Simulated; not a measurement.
Values are calculated unless marked as measured or tabulated.
Question: All-electron atom: Ds I in [Hg] 5f14 6p4 6d9 7s1 7d2 (a chosen configuration; the ground configuration is not known). Code: a radial shooting solver on a logarithmic mesh with Libxc functionals. Model: Dirac Kohn-Sham, OLYP, spin-unpolarised, spherical densities, finite nucleus; open shells fill j = l - 1/2 first; Fermi nuclear charge, rms radius 6.05 fm (estimated from 0.836 A^(1/3) + 0.57 fm).

Spin-orbit splittings of the eigenvalues, e(l+1/2) - e(l-1/2), with zeta = 2 splitting/(2l+1) and mean radii in bohr:

shell  occ.  splitting (eV)  zeta (eV)  <r> j=l-1/2  <r> j=l+1/2
2p        6            9781       6521      0.03253      0.04556
3p        6            2355       1570       0.1021       0.1253
3d       10           412.3      164.9       0.1068       0.1132
4p        6           666.1      444.1       0.2323       0.2749
4d       10           109.8      43.94       0.2665       0.2780
4f       14           32.09      9.169       0.2575       0.2628
5p        6           187.9      125.3       0.4787       0.5636
5d       10           26.94      10.77       0.5988       0.6247
5f       14           5.433      1.552       0.7394       0.7573
6p        4           37.82      25.22        1.042        1.272
6d        9           3.112      1.245        1.645        1.751
7p        0           4.196      2.798        2.764        3.645
7d        2               ?          ?        7.261        7.578

Estimate the 7d splitting.

Answer: 0.08155 eV (zeta = 0.03262 eV).

Timing: the run behind this took 0.3 s of wall time on one thread (processor not recorded).
